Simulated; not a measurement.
Reaction R1 + R2 → P1, each structure at its B3LYP-D3(BJ)/def2-SVP stationary point, reached from a drawn start (curvature not checked).
R1: F2H6O2Si3 (SMILES F[Si](F)(O[SiH3])O[SiH3]), charge 0, multiplicity 1.
P1, F2H8O3Si3 (SMILES F[Si](F)(O[SiH3])O[SiH3].O) (charge 0, multiplicity 1):
```xyz
16

F      0.357     3.168    -0.675
Si     0.197     1.577    -0.562
F      0.274     1.026    -2.086
O     -1.261     1.252     0.057
Si    -2.358     0.069     0.490
O      1.446     0.997     0.286
Si     2.214    -0.363     0.878
H     -2.891    -0.627    -0.712
H     -3.478     0.776     1.169
H     -1.755    -0.903     1.439
H      3.317     0.132     1.745
H      2.799    -1.167    -0.229
H      1.290    -1.189     1.698
O     -0.056    -1.351    -0.856
H     -0.143    -2.313    -0.862
H      0.049    -1.083    -1.782
```
R2: H2O (SMILES O), charge 0, multiplicity 1.

P less R. No zero-point or thermal terms. One arrangement of each flexible species, with no search for the lowest. No counterpoise correction.

Cores are frozen in the correlated methods.

The values were computed with an electronic-structure code (Gaussian orbitals). All values are computed, each at the level named.

Total energies in hartree:

| structure | PBE/def2-TZVPPD | PBE0/def2-TZVPPD | CCSD(T)/aug-cc-pV(D+d)Z |
|---|---|---|---|
| R1 | -1221.920385 | -1222.012795 | -1220.476760 |
| P1 | -1298.309298 | -1298.402306 | -1296.763756 |
| R2 | -76.383606 | -76.383145 | -76.273886 |

Task: Work out the reaction energy at each level in kcal/mol (1 hartree = 627.50947 kcal/mol), and say how far PBE/def2-TZVPPD lies from CCSD(T)/aug-cc-pV(D+d)Z.

Result: 
- PBE/def2-TZVPPD: (-1298.309298) − (-1221.920385) − (-76.383606) = -0.005307 hartree = -3.33 kcal/mol
- PBE0/def2-TZVPPD: (-1298.402306) − (-1222.012795) − (-76.383145) = -0.006366 hartree = -3.99 kcal/mol
- CCSD(T)/aug-cc-pV(D+d)Z: (-1296.763756) − (-1220.476760) − (-76.273886) = -0.013110 hartree = -8.23 kcal/mol
PBE/def2-TZVPPD less CCSD(T)/aug-cc-pV(D+d)Z: 4.90 kcal/mol. CCSD(T)/aug-cc-pV(D+d)Z is the level counted from, the highest shown, and no exact or measured value.

The program is a code for electronic structure.
